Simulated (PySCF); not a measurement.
## Deuteron quadrupole couplings in `C#Cc1cc(C(=O)Cl)ccc1C`

C₁₀H₇ClO.
Cartesian coordinates in Å at the GFN2-xTB level; atoms count from 1:
```
atom  x, y, z in Å
C1    -2.3583    2.2691    1.0153
C2    -1.5144    1.4919    0.6624
C3    -0.5076    0.5852    0.2479
C4     0.7984    1.0397    0.1128
C5     1.8032    0.1661   -0.2927
C6     3.2005    0.5550   -0.4620
O7     4.1034   -0.1392   -0.8075
Cl8    3.5380    2.2634   -0.0990
C9     1.4821   -1.1694   -0.5611
C10    0.1831   -1.6140   -0.4244
C11   -0.8313   -0.7551   -0.0212
C12   -2.2408   -1.2248    0.1298
H13   -3.0930    2.9514    1.3243
H14    1.0236    2.0729    0.3253
H15    2.2678   -1.8391   -0.8749
H16   -0.0516   -2.6474   -0.6341
H17   -2.8993   -0.6508   -0.5216
H18   -2.3318   -2.2799   -0.1145
H19   -2.5817   -1.0660    1.1526
```

Level: PBE0/pcSseg-1 (PySCF, non-relativistic); Q(2H) = 0.00286 b; rigid geometry, the same for H and D, with no vibrational averaging.

Task: Rank these positions by the coupling χzz of a deuteron there, largest first.
A. H13 (alkyne hydrogen)
B. H19 (methyl hydrogen)
C. H14 (aromatic hydrogen)
D. H16 (aromatic hydrogen)

Result: A (266 kHz), D (218 kHz), C (214 kHz), B (207 kHz).

Task: Give the electric field gradient Vzz (the principal value of largest size), its asymmetry and the 2H coupling at each hydrogen.

Result: 
```json
{"atom": "H13", "bonded to": "C1", "bond length (Å)": "1.049", "Vzz (au)": "0.3952", "η": "0.00", "χzz (kHz)": "266"}
{"atom": "H14", "bonded to": "C4", "bond length (Å)": "1.079", "Vzz (au)": "0.3178", "η": "0.06", "χzz (kHz)": "214"}
{"atom": "H15", "bonded to": "C9", "bond length (Å)": "1.079", "Vzz (au)": "0.3206", "η": "0.04", "χzz (kHz)": "215"}
{"atom": "H16", "bonded to": "C10", "bond length (Å)": "1.080", "Vzz (au)": "0.3241", "η": "0.07", "χzz (kHz)": "218"}
{"atom": "H17", "bonded to": "C12", "bond length (Å)": "1.090", "Vzz (au)": "0.3080", "η": "0.03", "χzz (kHz)": "207"}
{"atom": "H18", "bonded to": "C12", "bond length (Å)": "1.087", "Vzz (au)": "0.3137", "η": "0.04", "χzz (kHz)": "211"}
{"atom": "H19", "bonded to": "C12", "bond length (Å)": "1.090", "Vzz (au)": "0.3079", "η": "0.03", "χzz (kHz)": "207"}
```

Task: How does χzz go with the bond length over the 7 C–H bonds?

Result: A straight-line fit has a slope of -14.5 kHz for each 0.01 Å, with a correlation coefficient of -0.98, over lengths from 1.049 to 1.090 Å. The longer bonds have the smaller couplings here.

Task: Give the 2H NMR doublet splittings at H17 for a magnetic field along the z, y and x axes of the gradient: 3χ/2, 3χ(1 + η)/4, 3χ(1 − η)/4.

Result: With |χ| = 206.9 kHz and η = 0.033: 310, 160 and 150 kHz, to first order and without motion.

Geometry: GFN2-xTB, one conformer, isolated molecule. GFN2-xTB bond lengths can be off by several hundredths of an ångström, more for odd bonds, and the gradients follow them. A larger basis could move these couplings by a tenth or more.

The PBE0/pcSseg-1 NMR shielding run behind this (19 atoms in its input) took 64 s on one thread of Arm Neoverse V2, with a peak memory of 1.2 GiB. The host was shared, so the time is rough.
